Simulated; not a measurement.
`C[O][Zn][NH2]` + H₂ → `C[O][ZnH]` + NH₃ at 600 K and 1 bar (hydrogenolysis of a Zn–N bond).

Gas-phase electronic energies from the program, PBE0-D4/def2-TZVP geometries. CBS: MP2 limit from def2 TZ/QZ plus the TZ coupled-cluster correction, frozen cores. This one scheme is used for every species. Scalar relativity is left out up to krypton. One conformer a species, not always the lowest.

```
        species  CCSD(T)/CBS energy (Eh)  H − E (kJ/mol)  S (J/(mol·K))
`C[O][Zn][NH2]`              -1949.32671           228.1          419.2
             H₂                 -1.17544            43.9          150.8
    `C[O][ZnH]`              -1893.99751           165.3          357.2
            NH₃                -56.50880           112.4          219.5
```

H − E and S are ideal-gas, rigid-rotor, harmonic terms from PBE0-D4/def2-TZVP, for one conformer and one mirror image of each species. For small species the MP2-based limit differs from directly extrapolated CCSD(T) by up to some mEh (0.8 for H₂); such offsets cancel only in part. 1 Eh = 2625.50 kJ/mol, R = 8.31446 J/(mol·K).

By hand: ΔE, ΔH, ΔS and ΔG.

ΔE = (-1893.99751) + (-56.50880) − (-1949.32671) − (-1.17544) = -0.00416 Eh = -10.9 kJ/mol. Δ(H − E) = 165.3 + 112.4 − 228.1 − 43.9 = 5.7, so ΔH = -5.2 kJ/mol. ΔS = 357.2 + 219.5 − 419.2 − 150.8 = 6.7 J/(mol·K). ΔG = -5.2 − 600 × (6.7)/1000 = -9.2 kJ/mol.

By hand: the equilibrium constant, and the temperature at which ΔG would vanish if ΔH and ΔS stayed fixed.

log₁₀ K = −ΔG/(RT ln 10) = 0.8. ΔH and −TΔS have one sign here, so there is no such temperature.

TΔS isn't small against ΔH here. A doubt of 5 kJ/mol in ΔE shifts log₁₀ K by 0.4 here. Other conformers and mirror images would add mixing entropy, several J/(mol·K) or more a flexible species. These are equilibria of isolated gas molecules and say nothing of rates. Largest T1 diagnostic: 0.017 (customary marks: 0.02 for closed shells, 0.045 for open ones).

ΔS is within the doubt of such terms, so its sign, and with it that verdict, could turn.

Wall times of runs on species here (2 to 9 atoms): PBE0-D4/def2-TZVP relaxation (4 runs), 0.15 to 15 s each; PBE0-D4/def2-TZVP vibrational analysis (4 runs), 0.15 to 59 s each. They ran on 2 to 4 threads of AMD EPYC 7R13 or AMD EPYC 9R45 (where recorded). Some hosts were shared with other jobs. The program was a development build.
